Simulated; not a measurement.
# Abstraction of F: GeH2(CH3)F + C2H2I → GeH2(CH3) + C2H2FI

Species: GeH2(CH3)F, singlet; C2H2I `[H]/[C]=C\I`, doublet; GeH2(CH3), doublet; C2H2FI `F/C=C/I`, singlet. A radical takes F: the energy is the difference in strength between the Ge–F bond broken and the C–F bond made.

Shapes, held fixed at every level: PBE0-D4/def2-TZVP. Programs: an electronic-structure code. The zero-point and thermal change to 298 K, harmonic and unscaled (PBE0-D4/def2-TZVP), is +5.7 kJ/mol.

```tsv
level	kind	ΔH(298 K) (kJ/mol)
HF/def2-SVP	Hartree–Fock	+70.7
HF/def2-TZVPP	Hartree–Fock	+80.5
PBE-D4/def2-TZVPP	GGA	+36.7
B3LYP-D4/def2-TZVPP	global hybrid	+49.6
PBE0-D4/def2-TZVPP	global hybrid	+37.7
r2SCAN0-D4/def2-TZVPP	global hybrid	+51.6
B2PLYP/def2-TZVPP	double hybrid	+51.8
```

B2PLYP/def2-TZVPP gives ΔH(298 K) = +51.8 kJ/mol; the levels span +36.7 to +80.5. The median of the levels is +51.6. No measured value is set beside it here. Spin contamination: C2H2I (⟨S²⟩ up to 0.98). Open shells run unrestricted. For atoms past krypton def2 sets carry core potentials with scalar relativity. Relativity is left out for Ge. Outer-core shells of Ge, I are correlated, in sets that cover them unevenly.

Timing: 32 timed runs behind this (inputs of 5 to 8 atoms) took 1.9 to 87 s of wall time each (median 3.5 s), on 2 threads (processor not recorded). Of these: PBE-D4/def2-TZVPP single point (4 runs), 1.9 to 2.2 s each; PBE0-D4/def2-TZVP vibrational analysis (4 runs), 40 to 81 s each. Each time covers all that its run computed. The program was a development build.
